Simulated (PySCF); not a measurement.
Bonds: In1-C2, In1-C6, In1-C10, In1-N13, C10-C11, C11-C12, C12-N13, N13-C14, N13-C15. C2 carries H3, H4, H5; C6 carries H7, H8, H9; C10 carries H16, H17; C11 carries H18, H19; C12 carries H20, H21; C14 carries H22, H23, H24; C15 carries H25, H26, H27.

Geometry: PBE0-D3(BJ)/def2-SVP; GIAO absolute shieldings from PySCF 2.14, gas phase, scalar relativity only through the core potential, averaged over equivalent atoms.

At PBE0/pcSseg-1 (def2-TZVP on In) (276 basis functions):
```
                  atoms  σ (ppm)
                    C12    120.1
                C14/C15    138.1
                    C11    155.8
                    C10    174.5
                  C2/C6    195.6
H22/H23/H24/H25/H26/H27    29.15
                H20/H21    29.27
                H18/H19    29.47
                H16/H17    30.76
      H3/H4/H5/H7/H8/H9    31.67
                    N13    219.2
```

Q: What do these become at KT2/pcSseg-1 (def2-TZVP on In)?

A: 
```tsv
atoms	σ at KT2/pcSseg-1 (def2-TZVP on In)	change
C12	117.3	-2.8
C14/C15	136.0	-2.1
C11	152.1	-3.7
C10	169.3	-5.2
C2/C6	192.5	-3.1
H22/H23/H24/H25/H26/H27	28.97	-0.18
H20/H21	29.07	-0.20
H18/H19	29.20	-0.27
H16/H17	30.44	-0.32
H3/H4/H5/H7/H8/H9	31.49	-0.18
N13	209.1	-10.1
```

The largest change is at N13 (nitrogen bonded to 3 C, In). Cost: 276 basis functions. The order of the carbon signals is the same at both levels.

In is described by an effective core potential, so it has no shielding of its own here; spin–orbit effects on the atoms bonded to it, which can be large, are absent, and the values of these neighbours are rough.

Wall-clock times with 27 atoms in the input: PBE0/pcSseg-1 In:def2-TZVP NMR shielding, 41 s; KT2/pcSseg-1 In:def2-TZVP NMR shielding, 43 s. They ran on 2 threads of Intel Xeon 6975P-C. This isn't a like-for-like benchmark. The hosts were shared with other jobs.
